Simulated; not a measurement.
Reactions of `[CH3][AlH][SH]`.

Isolated molecules relaxed with PBE0-D4/def2-TZVP; ΔE leaves out vibrations. CCSD(T)/CBS adds triple-zeta CCSD(T) − MP2 to the extrapolated MP2 energy (def2 sets, frozen cores). Small cases extrapolate CCSD(T) itself. DFT in def2-TZVPP. B3LYP here is the variant with VWN-RPA as its local correlation; programs differ in this. Open shells (•) are unrestricted, without spin–orbit coupling. def2 core potentials past Kr. For Br, Ga, Sn outer-core shells are correlated without core-valence functions, which leaves a few kJ/mol of doubt a bond. Scalar relativity is left out up to krypton. One conformer a species, not always the lowest.

| reaction | B3LYP-D4 (eV) | B2PLYP (eV) | CCSD/CBS(def2) (eV) | CCSD(T)/CBS(def2) (eV) |
| --- | --- | --- | --- | --- |
| `[CH3][AlH][SH]` + CH₃OH → `C[O][AlH][SH]` + CH₄ | -1.49 | -1.49 | -1.44 | -1.43 |
| `[CH3][AlH][SH]` + `CCBCN` → `CC[BH][AlH][CH3]` + `NCS` | 2.26 | 2.29 | 2.27 | 2.26 |
| `[CH3][AlH][SH]` + `FC(F)(Cl)Br` → `[SH][AlH][Br]` + `CC(F)(F)Cl` | -2.30 | -2.36 | -2.46 | -2.40 |
| `[CH3][AlH][SH]` + `F[SiH2]NC[SiH3]` → `[SiH3]C[NH][AlH][SH]` + `C[SiH2]F` | -0.29 | -0.30 | -0.28 | -0.28 |
| `[CH3][AlH][SH]` + `[OH][GaH][SH]` → `C[O][GaH][SH]` + `[AlH2][SH]` | 1.02 | 1.07 | 1.10 | 1.11 |
| `[CH3][AlH][SH]` + `FC(Cl)(Br)Br` → `[CH3][Al]([SH])[Cl]` + `FC(Br)Br` | -2.64 | -2.69 | -2.71 | -2.66 |
| `[CH3][AlH][SH]` + H₂ → `[CH3][AlH2]` + H₂S | 1.09 | 1.08 | 1.09 | 1.15 |
| `[CH3][AlH][SH]` + `[CH3]`• → `[CH3][Al][SH]`• + CH₄ | -1.10 | -1.08 | -1.01 | -1.05 |
| `[CH3][AlH][SH]` + `CNC(C)N` → `[CH3][Al]([NH2])[SH]` + `CCNC` | -1.49 | -1.52 | -1.51 | -1.49 |
| `[CH3][AlH][SH]` + `F[CH2][SnH2][SH]` → `[CH3][AlH][CH2]F` + `[SH][SnH2][SH]` | 0.50 | 0.53 | 0.54 | 0.55 |

Largest T1 diagnostic: 0.014, for `C[O][GaH][SH]`.

Extrapolated directly: `[CH3][AlH][SH]` + H₂ → `[CH3][AlH2]` + H₂S.

Wall times of runs on species here (2 to 15 atoms): PBE0-D4/def2-TZVPP single point (30 runs), 0.05 to 4.9 s each on 2 to 4 threads; B3LYP-D4/def2-TZVPP single point (30 runs), 0.1 to 8 s each on 2 to 4 threads; CCSD(T)/def2-TZVPP single point (30 runs), 0.1 s to 19 min each on 2 to 4 threads, plus one NVIDIA H100 GPU for 2 of the runs; PBE0-D4/def2-TZVP vibrational analysis (26 runs), 0.15 s to 4.3 min each on 2 to 4 threads. They ran on various AMD EPYC, Arm Neoverse and Intel Xeon processors (where recorded). Some hosts and some GPUs were shared with other jobs. The program was a development build.
